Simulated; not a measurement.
Basis-set series for `C[Se][SiH2][Se]C`. Charge 0, multiplicity 1. Geometry: relaxed with PBE0-D4/def2-TZVP. It is one conformer, not always the lowest.

Cartesian coordinates in Å:
```
C 0.4226 -2.2025 0.6979
Se -0.7273 -0.8624 1.5404
Si -1.4863 0.0956 -0.3694
Se 0.1851 0.8972 -1.6752
C 0.9616 2.1135 -0.3539
H 1.0250 -2.6389 1.4924
H -0.1842 -2.9732 0.2275
H 1.0666 -1.7206 -0.0358
H -2.4029 1.1678 0.0961
H -2.2017 -0.8718 -1.2407
H 1.9125 2.4502 -0.7624
H 0.3033 2.9655 -0.1978
H 1.1258 1.5796 0.5806
```

```tsv
functional	basis	functions	energy (Eh)	HOMO (eV)	LUMO (eV)
PBE0-D4	def2-SVP	150	-5172.16104	-6.53	-0.06
PBE0-D4	def2-TZVPP	312	-5172.94296	-6.61	-0.38
ωB97M-V	def2-SVP	150	-5172.58571	-8.63	1.89
ωB97M-V	def2-TZVPP	312	-5173.37279	-8.73	1.39
```

(1) Give the rows for def2-QZVPP. (Best estimate.)

Answers

(1) The calculation gave: 
```
functional       basis  functions  energy (Eh)  HOMO (eV)  LUMO (eV)
   PBE0-D4  def2-QZVPP        602  -5173.05844      -6.62      -0.47
   ωB97M-V  def2-QZVPP        602  -5173.48452      -8.74       1.16
```

Positive LUMOs are unbound and depend on the basis. Scalar relativity is left out up to krypton.

Computed with an electronic-structure code.

Wall-clock times of runs on this molecule (13 atoms): PBE0-D4/def2-SVP single point, 2.8 s; B97M-V/def2-TZVPP single point, 14 s; PBE0-D4/def2-QZVPP single point, 25 s; PBE0-D4/def2-TZVP vibrational analysis, 7.8 min. They ran on 4 threads of Intel Xeon Platinum 8175M. The hosts were shared with other jobs. The program was a development build.
